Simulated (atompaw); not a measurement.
# PBE PAW (atompaw) dataset for tantalum, scalar-relativistic all-electron reference.

* Element: Ta
* Generator: atompaw 4.2.0.5
* Type: PAW
* Functional: PBE
* Relativity: scalar-relativistic
* Frozen core: [Xe]
* Valence charge: 19
* Reference configuration: 4f14 5d4 6s1 6p0
* Partial waves: 6s (bound): rc 3.00 bohr; 6s channel at 3.75 Ry: rc 3.00 bohr; 6p (bound, empty): rc 3.00 bohr; 6p channel at 5 Ry: rc 3.00 bohr; 5d (bound): rc 2.15 bohr; 5d channel at 0.6 Ry: rc 3.00 bohr; 4f (bound): rc 0.85 bohr; 4f channel at -1.35 Ry: rc 0.85 bohr
* Local potential: troulliermartins scheme with l = 4 at 1 Ry, radius 2.50 bohr
* Core correction: smooth core density matched at 2.00 bohr
* Augmentation charge: besselshape compensation charge, radius 2.25 bohr; PAW radius 3.00 bohr; waves and projectors: custom rrkj gramschmidtortho

All-electron outer shells of the reference configuration (PBE, scalar-relativistic, ld1.x):

```tsv
shell	level (eV)	outermost node (bohr)	outermost maximum (bohr)
5s	-71.32	0.54	0.98
5p	-37.84	0.58	1.13
4f	-23.01	–	0.44
6s	-4.96	1.33	2.81
5d	-2.64	0.65	1.60
6p	-1.21	1.61	4.09
```

Problem. Does the generator finish with these settings?

Solution. No. atompaw 4.2.0.5 stopped with "atompaw: The overlap operator has at least one negative eigenvalue!": the overlap operator built from these waves and projectors is not positive definite.

Cost: the atompaw run behind this lasted 58 s of wall time on one thread (processor not recorded).
